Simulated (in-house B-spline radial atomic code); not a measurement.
Ac+ is squeezed into an impenetrable sphere of radius R (the orbitals vanish at R). Method: Dirac-Hartree-Fock, average of configuration, Fermi nucleus of rms radius 5.66974 fm. Calculated with a radial B-spline atomic code at the basis-set limit.

Energies in eV above the free ion in [Rn] 7s2:

```
R (bohr)  highest level (eV)  [Rn] 7s2  [Kr] 4d10 4f14 5s2 5p5 5d10 6s2 6p6 6d1 7s2  [Xe] 4f14 5d10 6s1 6p6 7s2 7p1
    7.62               -10.3    0.5552                                        193.8                           48.34
    6.53               -9.44     1.832                                        194.9                           50.52
    5.12                -5.7     8.569                                        201.6                           61.66
    4.15                3.49     27.54                                          221                           91.08
    3.32                27.9      87.9                                        284.4                           176.9
    3.22                33.1     102.4                                        299.8                           196.8
    2.55                98.9     313.8                                        526.4                             470
    2.17                 185       652                                        891.4                           881.9
    1.69                 443      1925                                         2261                            2346
    1.23                1200      6963                                         7606                            7839
```

Does [Kr] 4d10 4f14 5s2 5p5 5d10 6s2 6p6 6d1 7s2 fall below [Rn] 7s2 under compression?

No, it stays above over the whole range.

Does [Xe] 4f14 5d10 6s1 6p6 7s2 7p1 fall below [Rn] 7s2 under compression?

No, it stays above over the whole range.

The highest level is first positive in the row R = 4.15 bohr, pushed up by confinement above the zero of the free ion's potential. Each configuration is held fixed and needn't be the lowest in the sphere.

Timing: 31 timed runs behind this took 0.77 to 2.1 s of wall time each (median 0.99 s), on one thread (processor not recorded).
